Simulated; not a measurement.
The vanadium ion V3+, 20 electrons, occupied as [Ar] 3d2.

Calculated with a radial shooting solver on a logarithmic mesh with Libxc functionals: non-relativistic Kohn-Sham, PBE, spin-polarised, spherical densities, point nucleus; open shells are filled with parallel spins first.

Energy parts (hartree):
| part | energy |
|---|---|
| total | -941.75090 |
| kinetic | 940.98650 |
| electron-nucleus | -2207.59345 |
| Hartree | 368.85002 |
| exchange-correlation | -43.99398 |

Orbitals (lengths in bohr, moments of r in powers of bohr; r(max) is where P^2 peaks; r(90%) holds 90 % of the orbital's charge):
orbital,occ.,eigenvalue (hartree),r(90%),<r^2>,r(max)
1s up,1,-196.9793,0.119,0.006032,0.04410
1s down,1,-196.9797,0.119,0.006032,0.04410
2s up,1,-23.16604,0.483,0.1143,0.2582
2s down,1,-23.13510,0.482,0.1141,0.2580
2p up,3,-19.73760,0.452,0.09330,0.2092
2p down,3,-19.71415,0.451,0.09304,0.2091
3s up,1,-3.80928,1.41,1.024,0.8224
3s down,1,-3.72482,1.41,1.027,0.8227
3p up,3,-2.86982,1.52,1.158,0.8410
3p down,3,-2.78674,1.53,1.166,0.8415
3d up,2,-1.39910,1.93,1.690,0.8496
3d down,0,-1.32018,1.97,1.743,0.8536
4s up,0,-1.02895,3.63,7.120,2.287
4s down,0,-0.98258,3.65,7.179,2.290
4p up,0,-0.81452,4.11,9.075,2.575

The highest occupied level is 3d up at -38.072 eV. The electron density at the nucleus is 8183 e/bohr^3.

Run on one thread of a shared host, so times are rough (Intel(R) Xeon(R) Platinum 8259CL CPU @ 2.50GHz): 0.17 s of CPU time, 0.17 s wall, 14 iterations on 2476 mesh points.
